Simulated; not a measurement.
A set of 12 reactions (redistribution), with CCSD(T)/CBS values in kJ/mol:

```json
{"reaction": "`[NH2][Al]([NH2])[Cl]` + `[NH2][Ga]([Cl])[Br]` → `[NH2][Al]([Cl])[Cl]` + `[NH2][Ga]([NH2])[Br]`", "ΔE": "2.7"}
{"reaction": "`C[CH](O)[SnH3]` + `[SiH3]OCS` → `SC[O][SnH3]` + `CC(O)[SiH3]`", "ΔE": "36.0"}
{"reaction": "`[SiH3]BCS[SiH3]` + `O[CH2][SnH2][OH]` → `OBCS[SiH3]` + `[OH][SnH2][CH2][SiH3]`", "ΔE": "-286.9"}
{"reaction": "`[CH3][Al]([Cl])[Br]` + `[SiH3][O][Al]([Cl])[GaH2]` → `[CH3][Al]([Cl])[GaH2]` + `[SiH3][O][Al]([Cl])[Br]`", "ΔE": "17.6"}
{"reaction": "`CSB(F)[SiH3]` + `C[SiH](F)S` → `CB(F)[SiH3]` + `CS[SiH](F)S`", "ΔE": "21.6"}
{"reaction": "`[Cl][Ge]([Cl])([Cl])[Br]` + `[OH][InH][SH]` → `[SH][Ge]([Cl])([Cl])[Cl]` + `[OH][InH][Br]`", "ΔE": "-20.3"}
{"reaction": "`[F][Sn]([Cl])([Cl])[Br]` + `O[CH]([SiH3])[GeH3]` → `[OH][Sn]([Cl])([Cl])[Br]` + `F[CH]([SiH3])[GeH3]`", "ΔE": "26.1"}
{"reaction": "`[NH2][Mo](=[O])(=[O])[OH]` + `C=C[SiH2]N` → `[NH2][Mo]([NH2])(=[O])=[O]` + `C=C[SiH2]O`", "ΔE": "-14.5"}
{"reaction": "`O[SiH](O)N[SiH](F)F` + `C[C]1=[CH][GeH2]1` → `C[SiH](F)N[SiH](O)O` + `F[C]1=[CH][GeH2]1`", "ΔE": "212.9"}
{"reaction": "`[F][Zr]([F])([Cl])[Cl]` + `CBC(C)N` → `[NH2][Zr]([F])([Cl])[Cl]` + `CBC(C)F`", "ΔE": "103.4"}
{"reaction": "`[NH2][Mo](=[O])(=[O])[OH]` + `FC[NH][AlH2]` → `[NH2][Mo](=[O])(=[O])[F]` + `OC[NH][AlH2]`", "ΔE": "-22.1"}
{"reaction": "`NB(N)S` + `CO[SiH2]O[SiH3]` → `NB(N)O[SiH3]` + `CO[SiH2]S`", "ΔE": "10.1"}
```

Gas-phase electronic energies from the program, PBE0-D4/def2-TZVP geometries. CBS: MP2 limit from def2 TZ/QZ plus the TZ coupled-cluster correction, frozen cores. This one scheme is used for every species. Functionals use def2-TZVPP. Elements past krypton have def2 core potentials. For Br, Ga, Ge, In, Mo, Sn, Zr outer-core shells are correlated without core-valence functions, which leaves a few kJ/mol of doubt a bond. Scalar relativity is left out up to krypton. One conformer a species, not always the lowest.

Question: Give the mean, mean absolute and largest difference (level minus CCSD(T)/CBS, kJ/mol) for: PBE-D4, r2SCAN-D4, PBE0-D4, ωB97X-V, ωB97M-V, PBE, MP2/def2-TZVPP, CCSD/def2-TZVPP, CCSD(T)/def2-TZVPP, HF/def2-QZVPP, MP2/def2-QZVPP, SCS-MP2/def2-QZVPP, HF/CBS(def2), MP2/CBS(def2). (Best estimate.)

Answer: Computed: 
```tsv
level	mean	mean absolute	largest
PBE-D4	-1.1	7.2	-31.2
r2SCAN-D4	-0.7	3.7	-14.5
PBE0-D4	-0.6	4.5	-19.2
ωB97X-V	-0.1	3.8	-16.5
ωB97M-V	-0.7	2.7	-14.5
PBE	-1.2	7.3	-31.2
MP2/def2-TZVPP	0.9	3.6	-14.2
CCSD/def2-TZVPP	0.7	1.8	7.3
CCSD(T)/def2-TZVPP	0.4	1.8	-4.9
HF/def2-QZVPP	1.3	5.5	12.0
MP2/def2-QZVPP	0.9	3.6	-14.3
SCS-MP2/def2-QZVPP	0.9	2.4	6.9
HF/CBS(def2)	1.3	5.5	12.0
MP2/CBS(def2)	0.6	3.5	-14.0
```

The largest T1 diagnostic in the set is 0.025, for `[NH2][Mo](=[O])(=[O])[OH]` (customary mark 0.02).

CCSD(T)/CBS is a level of theory with its own doubt, and the functionals carry their triple-zeta basis error, so these figures describe this set and don't rank the functionals.

Wall times of runs on species here (5 to 15 atoms): PBE-D4/def2-TZVPP single point (47 runs), 1 to 7.5 s each on 2 to 4 threads, plus one NVIDIA H100 GPU for 2 of the runs; r2SCAN-D4/def2-TZVPP single point (47 runs), 1.8 to 12 s each on 2 to 4 threads, plus one NVIDIA H100 GPU for 2 of the runs; B97M-V/def2-TZVPP single point (33 runs), 2.9 to 21 s each on 2 to 4 threads; CCSD(T)/def2-QZVPP single point (3 runs), 3.9 to 30 s each on one NVIDIA H100 GPU, with 2 threads; PBE0-D4/def2-TZVP relaxation (47 runs), 9 s to 2.4 min each on 2 to 4 threads, plus one NVIDIA H100 GPU for 4 of the runs; CCSD(T)/def2-TZVPP single point (47 runs), 2 s to 17 min each on 2 to 4 threads, plus one NVIDIA H100 GPU for 5 of the runs. They ran on various AMD EPYC, Arm Neoverse and Intel Xeon processors (where recorded). Some hosts and some GPUs were shared with other jobs. The program was a development build.
